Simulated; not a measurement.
Reactions of CH6BFOSi (`BO[SiH](C)F`).

Program: an electronic-structure code. Geometries: PBE0-D4/def2-TZVP. ΔE: electronic, gas phase. CCSD(T)/CBS adds triple-zeta CCSD(T) − MP2 to the extrapolated MP2 energy (def2 sets, frozen cores). This one scheme is used for every species. DFT in def2-TZVPP. Each species was taken in one conformer, which may not be the lowest.

```tsv
reaction	MP2/CBS(def2) (kJ/mol)	PBE-D4 (kJ/mol)	CCSD(T)/CBS(def2) (kJ/mol)
`BO[SiH](C)F` + `CN[SiH3]` → `BN(C)[SiH3]` + `C[SiH](O)F`	-15	-17	-13
`BO[SiH](C)F` + H₂ → `C[SiH2]F` + `BO`	96	79	90
`BO[SiH](C)F` + `BN[SiH](F)F` → `BBO[SiH](C)F` + `N[SiH](F)F`	163	151	157
`BO[SiH](C)F` + `O[SiH](F)S[SiH2]Cl` → `CO[SiH](F)S[SiH2]Cl` + `BO[SiH2]F`	119	113	113
`BO[SiH](C)F` + `N[SiH2]F` → `C[SiH](F)N[SiH2]F` + `BO`	30	23	30
`BO[SiH](C)F` + `C[SiH2][SiH2]S` → `C[SiH2][SiH](C)F` + `BO[SiH2]S`	31	28	30
`BO[SiH](C)F` + `O[SiH](O)F` → `BO[SiH](O)F` + `C[SiH](O)F`	6	7	6
`BO[SiH](C)F` + `F[SiH3]` → `C[SiH](F)[SiH2]F` + `BO`	136	99	129
`BO[SiH](C)F` + `C[SiH2]N` → `BN[SiH2]C` + `C[SiH](O)F`	-7	-12	-7
`BO[SiH](C)F` + `BS` → `C[SiH](F)BS` + `BO`	132	103	127
```

Largest T1 diagnostic: 0.015, for `BS`.

Wall-clock times of runs on species here: PBE0-D4/def2-TZVP vibrational analysis (23 runs), 0.15 s to 3.8 min each. They ran on 2 to 4 threads of various AMD EPYC, Arm Neoverse and Intel Xeon processors (where recorded), plus one NVIDIA H100 GPU for one of the runs. Some shared hosts and GPUs; development build.
